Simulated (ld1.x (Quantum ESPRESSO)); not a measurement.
**Scattering properties, PAW potential for Gd**

```
Element                 : Gd
Generator               : ld1.x (Quantum ESPRESSO) 7.5
Type                    : PAW
Functional              : PBE
Relativity              : scalar-relativistic
Frozen core             : [Kr] 4d10
Valence charge          : 18
Reference configuration : 4f7 5s2 5p6 5d1 6s1 6p0 (charge +1)
Partial waves           : 5s (bound): rcut 1.70, rcutus 1.95 bohr; 6s (bound): rcut 1.70, rcutus 1.95 bohr; 5p (bound): rcut 2.10, rcutus 2.55 bohr; 6p (bound, empty): rcut 2.10, rcutus 2.55 bohr; 5d (bound): rcut 1.80, rcutus 2.25 bohr; 5d channel at 0.5 Ry: rcut 1.80, rcutus 2.25 bohr; 4f (bound): rcut 0.90, rcutus 1.25 bohr; 4f channel at 1.35 Ry: rcut 0.90, rcutus 1.25 bohr
Local potential         : all-electron potential smoothed inside 1.20 bohr (lloc = -1)
Core correction         : a·sin(br)/r model core, default radius (ld1.x builds one for every PAW set, though the input has nlcc=.false.)
Augmentation charge     : GAUSS, radius 0.75 bohr
```

The phase is arctan(r·u′/u) with u = r·R(r), unwrapped; energies in Ry, scanned from -6 to 5 Ry. A pole is an energy at which the radial function vanishes at the test radius. The pseudo phase is shifted by a multiple of π to meet the all-electron one at the reference energy, and phase errors are pseudo minus all-electron; the curves can meet again beyond the range given. Levels narrower than the energy grid can be missing from the lists of poles.

Question: For each channel, where are the poles, and over which energies does the pseudopotential scatter like the atom?

Answer:

| channel | radius (bohr) | reference energy (Ry) | poles, all-electron | poles, pseudo | unbroken range about the reference energy with phases within 0.05 rad | phase error 1 Ry above the reference energy (rad) |
| --- | --- | --- | --- | --- | --- | --- |
| s | 2.75 | -0.68 | -4.04, 2.77 | -4.04, 2.70 | the whole range | -0.002 |
| p | 2.75 | -0.42 | -2.24, 4.27 | -1.97, 1.29 | -1.5 to 0.1 | -1.030 |
| d | 2.75 | -0.62 | 0.31 | 0.31 | below 2.8 | -0.000 |
| f | 2.75 | -1.10 | -1.07, 3.39 | -1.07, 3.39 | the whole range | +0.000 |

The ghost test of this file was not conclusive. Its overlap operator is not positive definite in a basis up to 400 Ry (lowest eigenvalue s -0.03, p -0.41), so the file is unfit for use: the generalised eigenproblem breaks down once the basis is large enough, and its test numbers describe a broken file.

Phases in the p channel:

```json
{"E (Ry)": "-6.00", "all-electron": "1.399", "pseudo": "1.407"}
{"E (Ry)": "-5.48", "all-electron": "1.388", "pseudo": "1.397"}
{"E (Ry)": "-4.96", "all-electron": "1.373", "pseudo": "1.385"}
{"E (Ry)": "-4.44", "all-electron": "1.352", "pseudo": "1.369"}
{"E (Ry)": "-3.92", "all-electron": "1.321", "pseudo": "1.344"}
{"E (Ry)": "-3.40", "all-electron": "1.258", "pseudo": "1.297"}
{"E (Ry)": "-2.88", "all-electron": "0.999", "pseudo": "1.103"}
{"E (Ry)": "-2.36", "all-electron": "-1.468", "pseudo": "-1.452"}
{"E (Ry)": "-1.84", "all-electron": "-1.708", "pseudo": "-1.879"}
{"E (Ry)": "-1.32", "all-electron": "-1.794", "pseudo": "-1.825"}
{"E (Ry)": "-0.80", "all-electron": "-1.875", "pseudo": "-1.882"}
{"E (Ry)": "-0.28", "all-electron": "-1.994", "pseudo": "-1.996"}
{"E (Ry)": "0.24", "all-electron": "-2.235", "pseudo": "-2.390"}
{"E (Ry)": "0.76", "all-electron": "-2.904", "pseudo": "-4.226"}
{"E (Ry)": "1.28", "all-electron": "-3.918", "pseudo": "-4.708"}
{"E (Ry)": "1.80", "all-electron": "-4.338", "pseudo": "-4.858"}
{"E (Ry)": "2.32", "all-electron": "-4.504", "pseudo": "-4.971"}
{"E (Ry)": "2.84", "all-electron": "-4.591", "pseudo": "-5.106"}
{"E (Ry)": "3.36", "all-electron": "-4.646", "pseudo": "-5.329"}
{"E (Ry)": "3.88", "all-electron": "-4.687", "pseudo": "-5.795"}
{"E (Ry)": "4.40", "all-electron": "-4.720", "pseudo": "-6.592"}
{"E (Ry)": "4.92", "all-electron": "-4.749", "pseudo": "-7.154"}
```

Run time: the calculation behind this needed 2.2 s (wall time) on one thread (processor not recorded).
